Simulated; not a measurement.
The numbers below are computed, except where a source is named.
Species: Pa+. Configuration: [Rn] 5f1 6d1 7s2 (not the ground configuration).

Level of theory: scalar-relativistic Kohn-Sham, LDA (Slater exchange, Perdew-Wang correlation), spin-polarised, spherical densities, finite nucleus; open shells are filled with parallel spins first (spin-orbit coupling, left out, can overturn this in heavy ions); Fermi nuclear charge, rms radius 5.6995 fm (a radial shooting solver on a logarithmic mesh with Libxc functionals).

Energy parts (hartree):
total: -27176.7347
kinetic: 31769.4167
electron-nucleus: -68603.2693
Hartree: 10105.6520
exchange-correlation: -448.5341

Orbitals (lengths in bohr, moments of r in powers of bohr; r(90%) holds 90 % of the orbital's charge):
orbital	occ.	eigenvalue (hartree)	<r^2>	r(90%)
1s down	1	-4145.931	0.0002705	0.0257
1s up	1	-4145.930	0.0002705	0.0257
2s up	1	-772.4513	0.004046	0.0910
2s down	1	-772.4506	0.004046	0.0910
2p up	3	-644.9338	0.003593	0.0885
2p down	3	-644.9331	0.003593	0.0885
3s up	1	-194.6159	0.02591	0.221
3s down	1	-194.6126	0.02591	0.221
3p up	3	-159.0974	0.02765	0.231
3p down	3	-159.0940	0.02765	0.231
3d up	5	-127.5932	0.02300	0.217
3d down	5	-127.5902	0.02300	0.217
4s up	1	-49.51499	0.1200	0.467
4s down	1	-49.51211	0.1200	0.467
4p up	3	-37.89709	0.1398	0.507
4p down	3	-37.89440	0.1397	0.507
4d up	5	-25.98508	0.1528	0.539
4d down	5	-25.98212	0.1528	0.539
4f up	7	-13.28587	0.1539	0.562
4f down	7	-13.28191	0.1539	0.562
5s up	1	-11.26686	0.5193	0.962
5s down	1	-11.25414	0.5189	0.962
5p up	3	-7.68529	0.6605	1.09
5p down	3	-7.66926	0.6597	1.09
5d up	5	-3.86549	0.9278	1.32
5d down	5	-3.84551	0.9260	1.31
6s up	1	-2.07449	2.473	2.11
6s down	1	-2.04679	2.470	2.11
6p up	3	-1.18806	3.691	2.60
6p down	3	-1.15952	3.695	2.61
5f up	1	-0.48370	2.582	2.33
5f down	0	-0.45748	2.586	2.33
7s up	1	-0.39341	14.43	5.13
7s down	1	-0.37690	14.92	5.23
6d up	1	-0.37339	8.752	4.14
6d down	0	-0.34944	9.085	4.24

The highest occupied level is 6d up at -10.160 eV. The configuration is held as typed, so some empty levels lie below it. Summed over all electrons, <r^2> = 87.29 bohr^2, which gives a Langevin (diamagnetic) susceptibility term of -69.1 x 10^-6 cm^3/mol. The electron density at the nucleus is 6.27e+06 e/bohr^3 (large components only). The density falls to 0.001 e/bohr^3 at r = 5.03 bohr.

Timing: the calculation behind this took 0.36 s (wall time) on one thread (processor not recorded).
